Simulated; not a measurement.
Calculated with an electronic-structure code (gas phase, PBE0-D4/def2-TZVP geometries, no zero-point term in ΔE). CBS: MP2 limit from def2 TZ/QZ plus the TZ coupled-cluster correction, frozen cores. Functionals use def2-TZVPP. B3LYP here is the variant with VWN-RPA as its local correlation; programs differ in this. Elements past krypton have def2 core potentials. For I outer-core shells are correlated without core-valence functions, which leaves a few kJ/mol of doubt a bond. Each species was taken in one conformer, which may not be the lowest.

Reaction (formal exchange of groups at a C–C bond): `CC(Cl)CCCl` + `Cl[SiH2]I` → `ClC[SiH](Cl)I` + `CC(C)Cl`

(1) Is it downhill or uphill in electronic energy at CCSD(T)/CBS, and by how much? (Best estimate.)

(2) What do these levels give: PBE-D4, revPBE-D4, r2SCAN-D4, CAM-B3LYP-D4, ωB97M-V, PBE-QIDH, PBE, r2SCAN, B3LYP, CAM-B3LYP, SCS-MP2/def2-TZVPP, HF/CBS(def2)? (Best estimate.)

Largest T1 diagnostic among the species: 0.009.

Answers

(1) The calculation gave: Downhill: ΔE = -33.7 kJ/mol.

(2) The program gave: PBE-D4 -36.7, revPBE-D4 -36.5, r2SCAN-D4 -35.8, CAM-B3LYP-D4 -32.7, ωB97M-V -34.8, PBE-QIDH -32.6, PBE -34.4, r2SCAN -35.6, B3LYP -32.1, CAM-B3LYP -30.2, SCS-MP2/def2-TZVPP -31.2, HF/CBS(def2) -25.1 kJ/mol.

The D4 term adds −4.3 kJ/mol with B3LYP and −2.2 kJ/mol with PBE0; it sums over pairs of atoms, weighted by their polarisabilities, and B3LYP, whose exchange is more repulsive, gets the larger term. In def2-TZVPP, CCSD(T) changes the Hartree–Fock value by −5.8 kJ/mol (the triples alone add −0.9 kJ/mol) and MP2 changes it by −9.2 kJ/mol.

Wall times of runs on species here (5 to 14 atoms): revPBE-D4/def2-TZVPP single point (4 runs), 1 to 4.4 s each on 2 to 4 threads, plus one NVIDIA H100 GPU for one of the runs; CCSD(T)/def2-TZVPP single point (4 runs), 8.5 s to 6.8 min each on 2 to 4 threads, plus one NVIDIA H100 GPU for one of the runs. They ran on AMD EPYC 7R13 or Arm Neoverse V1 (where recorded). Some hosts and some GPUs were shared, so the times are rough. The program was a development build.
